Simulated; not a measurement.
The numbers below are computed, except where a source is named.
Correlation energies from several functionals, in hartree. Species: Am+ [Rn] 5f7 7s1; Mn [Ar] 3d5 4s2; Tc+ [Kr] 4d5 5s1; Ga3+ [Ar] 3d10; Og [Rn] 5f14 6d10 7s2 7p6. Level of theory: non-relativistic Kohn-Sham, LDA (Slater exchange, Perdew-Wang correlation), spin-polarised, spherical densities, point nucleus (a radial shooting solver on a logarithmic mesh with Libxc functionals). Every spin shell is full or empty, so the densities are truly spherical. Functionals are evaluated on that one density, not self-consistently.

functional,Am+,Mn,Tc+,Ga3+,Og
PW92,-9.9796,-2.0528,-3.8805,-2.6242,-12.886
VWN5,-10.019,-2.0628,-3.8985,-2.6368,-12.934
PZ,-9.9831,-2.0421,-3.8722,-2.6200,-12.908
Wigner,-4.9854,-1.2148,-2.0916,-1.5079,-6.4051
Chachiyo,-9.8690,-2.0125,-3.8233,-2.5860,-12.761
PBE,-5.9488,-1.0415,-2.1161,-1.3852,-7.8570
LYP,-5.1321,-1.0860,-2.0319,-1.3898,-6.5815
P86,-6.6701,-1.1910,-2.3992,-1.5675,-8.7833
revTPSS,-5.9896,-1.0682,-2.1406,-1.4071,-7.9058
B95,-7.4332,-1.2338,-2.5566,-1.6702,-9.8551

Timing: 5 timed runs behind this took 0.13 to 0.28 s of wall time each (median 0.16 s), on one thread (processor not recorded).
